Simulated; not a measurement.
Reactions of C$_{2}$H$_{6}$AlFO (`C[O][AlH][CH2]F`).

Gas-phase electronic energies from the program, PBE0-D4/def2-TZVP geometries. CCSD(T)/CBS adds triple-zeta CCSD(T) − MP2 to the extrapolated MP2 energy (def2 sets, frozen cores). This one scheme is used for every species, atoms too. DFT in def2-TZVPP. Open shells (•) are unrestricted, without spin–orbit coupling. Spin–orbit coupling would lower the free atoms: a little for Al, C, F, O. Elements past krypton have def2 core potentials. Bonds to Br, I, Se are less sure, by a few kJ/mol each and by 10 to 20 or more in all where they break to atoms, as the def2 sets lack core-valence functions. Scalar relativity is left out up to krypton. Each species was taken in one conformer, which may not be the lowest.

```tsv
reaction	CCSD(T)/CBS(def2) (kJ/mol)
`C[O][AlH][CH2]F` + `[SiH3][SeH]` → `FC[Se][SiH3]` + `C[O][AlH2]`	23
`C[O][AlH][CH2]F` + HI → `F[CH2][AlH][I]` + CH₃OH	-21
`C[O][AlH][CH2]F` + HBr → `C[O][AlH][Br]` + `CF`	?
`C[O][AlH][CH2]F` + `NCCN` → `CNCCN` + `[OH][AlH][CH2]F`	?
`C[O][AlH][CH2]F` → `CO[CH2][AlH][F]`	-68
`C[O][AlH][CH2]F` → Al• + 2 C• + F• + 6 H• + O•	3979
`C[O][AlH][CH2]F` → `C[CH2][Al]([OH])[F]`	-363
`C[O][AlH][CH2]F` + NH₃ → `C[O][AlH][NH2]` + `CF`	?
`C[O][AlH][CH2]F` → `C[O][AlH][F]` + `[CH2]` (triplet)	164
`C[O][AlH][CH2]F` + HBr → `F[CH2][AlH][Br]` + CH₃OH	-29
```

Question: Fill in the missing values. (An estimate is asked.)

Answer: the program gave: `C[O][AlH][CH2]F` + HBr → `C[O][AlH][Br]` + `CF`: -196.1 kJ/mol; `C[O][AlH][CH2]F` + `NCCN` → `CNCCN` + `[OH][AlH][CH2]F`: -36.8 kJ/mol; `C[O][AlH][CH2]F` + NH₃ → `C[O][AlH][NH2]` + `CF`: -115.1 kJ/mol.

Largest T1 diagnostic: 0.018, for Al•.

Wall times of runs on species here (2 to 15 atoms): PBE0-D4/def2-TZVPP single point (20 runs), 0.35 to 5.5 s each on 2 to 4 threads; CCSD(T)/def2-TZVPP single point (20 runs), 0.8 s to 15 min each on 2 to 4 threads, plus one NVIDIA H100 GPU for one of the runs. They ran on various AMD EPYC, Arm Neoverse and Intel Xeon processors (where recorded). Some hosts and some GPUs were shared, so the times are rough. The program was a development build.
